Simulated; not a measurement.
Values are calculated unless marked as measured or tabulated.
Nd3+, 57 electrons, occupied as [Xe] 4f3.

Level of theory: Dirac Kohn-Sham, PBE, spin-unpolarised, spherical densities, finite nucleus; open shells fill j = l - 1/2 first; Fermi nuclear charge, rms radius 4.9123 fm (a radial shooting solver on a logarithmic mesh with Libxc functionals).

Energy parts (eV):
part                      energy
total                 -261989.76
kinetic                282517.54
electron-nucleus      -638408.40
Hartree                 99946.47
exchange-correlation    -6045.37

Orbitals (lengths in bohr, moments of r in powers of bohr; r(max) is where P^2 peaks):
| orbital | occ. | eigenvalue (eV) | r(max) | <r> | <1/r> | <r^2> | small-component weight |
|---|---|---|---|---|---|---|---|
| 1s1/2 | 2 | -43387.30 | 0.01510 | 0.02363 | 66.04 | 0.0007600 | 4.95e-02 |
| 2s1/2 | 2 | -7040.243 | 0.08566 | 0.1005 | 15.63 | 0.01197 | 1.08e-02 |
| 2p1/2 | 2 | -6662.296 | 0.06509 | 0.08422 | 15.61 | 0.008751 | 1.09e-02 |
| 2p3/2 | 4 | -6142.283 | 0.07053 | 0.09064 | 14.03 | 0.01000 | 1.02e-02 |
| 3s1/2 | 2 | -1552.022 | 0.2440 | 0.2660 | 5.664 | 0.08096 | 3.35e-03 |
| 3p1/2 | 2 | -1390.577 | 0.2309 | 0.2556 | 5.577 | 0.07598 | 3.30e-03 |
| 3p3/2 | 4 | -1286.785 | 0.2425 | 0.2681 | 5.181 | 0.08334 | 3.10e-03 |
| 3d3/2 | 4 | -1005.553 | 0.1942 | 0.2395 | 5.051 | 0.06761 | 2.98e-03 |
| 3d5/2 | 6 | -983.1238 | 0.1975 | 0.2433 | 4.951 | 0.06969 | 2.92e-03 |
| 4s1/2 | 2 | -333.2140 | 0.5652 | 0.6064 | 2.356 | 0.4150 | 1.05e-03 |
| 4p1/2 | 2 | -272.2096 | 0.5726 | 0.6225 | 2.252 | 0.4408 | 9.78e-04 |
| 4p3/2 | 4 | -249.5905 | 0.5974 | 0.6503 | 2.120 | 0.4809 | 9.13e-04 |
| 4d3/2 | 4 | -149.2336 | 0.6129 | 0.6977 | 1.903 | 0.5646 | 7.62e-04 |
| 4d5/2 | 6 | -145.2151 | 0.6210 | 0.7076 | 1.871 | 0.5805 | 7.45e-04 |
| 4f5/2 | 3 | -30.9299 | 0.6482 | 0.9691 | 1.345 | 1.206 | 4.14e-04 |
| 4f7/2 | 0 | -30.4681 | 0.6528 | 0.9788 | 1.332 | 1.232 | 4.08e-04 |
| 5s1/2 | 2 | -67.3276 | 1.305 | 1.437 | 0.9260 | 2.314 | 2.34e-04 |
| 5p1/2 | 2 | -50.3596 | 1.419 | 1.594 | 0.8256 | 2.863 | 1.90e-04 |
| 5p3/2 | 4 | -46.9791 | 1.486 | 1.669 | 0.7816 | 3.140 | 1.75e-04 |

The highest occupied level is 4f5/2 at -30.930 eV. For comparison, the ionisation energy in NIST's Atomic Spectra Database is 40.60 eV (semi-empirical). In exact Kohn-Sham theory the highest level is minus the ionisation energy, but local and semilocal functionals leave it too shallow, through self-interaction and a potential that decays too fast; potentials with the right tail come closer.

Beside tabulated values, note that spin-unpolarised runs miss the spin-polarisation part of the exchange energy of open shells.

Time and hardware: the run behind this took 0.18 s on one thread (processor not recorded).
